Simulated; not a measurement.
Born–Oppenheimer molecular dynamics of H8SiSn (10 atoms, charge 0, multiplicity 1). It starts at the highest image of a converged band. Of that band: Neighbouring images differ by up to 2.8 eV, so the band resolves the path poorly. A vibrational analysis at the climbing image gives 2 clearly imaginary modes (1726i, 91i cm⁻¹): a point of higher order. A lower path may pass nearby, or the ends, which weren't checked, may share the extra mode.

All numbers below come from an electronic-structure code, RKS r2SCAN-D4/def2-SVP.

```json
{
 "ensemble": "NVE (velocity Verlet)",
 "time step": "0.5 fs",
 "steps asked": "200",
 "starting velocities drawn for": "300 K",
 "seed": "9881"
}
```

First frame:

```xyz
10
Properties=species:S:1:pos:R:3
Sn -0.052 0.025 -0.158
H 0.181 -0.050 1.869
H 1.697 0.035 -0.199
H -0.561 1.550 -0.743
H -0.543 -1.469 -0.832
Si -2.810 -0.009 1.144
H -3.556 -0.989 0.277
H -3.139 -0.391 2.566
H -3.443 1.338 0.920
H -0.811 -0.040 1.619
```

Problem. How far do the bonds stretch over the last three quarters of this one trajectory? (Pairs bonded in most of those frames.)

Solution. 
```tsv
bond	mean (Å)	spread (Å)	shortest	longest
Sn1–H2	1.779	0.150	1.52	2.00
Sn1–H3	1.748	0.067	1.63	1.88
Sn1–H4	1.727	0.058	1.64	1.83
Sn1–H5	1.721	0.018	1.69	1.76
Si6–H7	1.494	0.032	1.44	1.56
Si6–H8	1.505	0.047	1.42	1.59
Si6–H9	1.500	0.022	1.46	1.55
Si6–H10	1.561	0.173	1.29	1.79
```

Pairs bonded in part of these frames only: Si6–H10 92 %.

Mean temperature of the second half: 2533 K. The conserved energy stayed within 0.99 meV per atom of its start (net change 0.1 meV per atom), so the integration is sound. The kinetic energy rose, since the run started high on the potential surface and went downhill. It ends in pieces (H4Si + H4Sn), so much of that is their flight and rotation, not heat. A run of 0.1 ps of so small a system gives no equilibrium averages. The orbitals stay closed-shell, which can raise the energy where a bond breaks towards radicals; this wasn't checked here.

The run took 5.1 min on 2 threads of Intel(R) Xeon(R) Platinum 8488C (Sapphire Rapids) (shared host), peak memory 0.16 GiB.
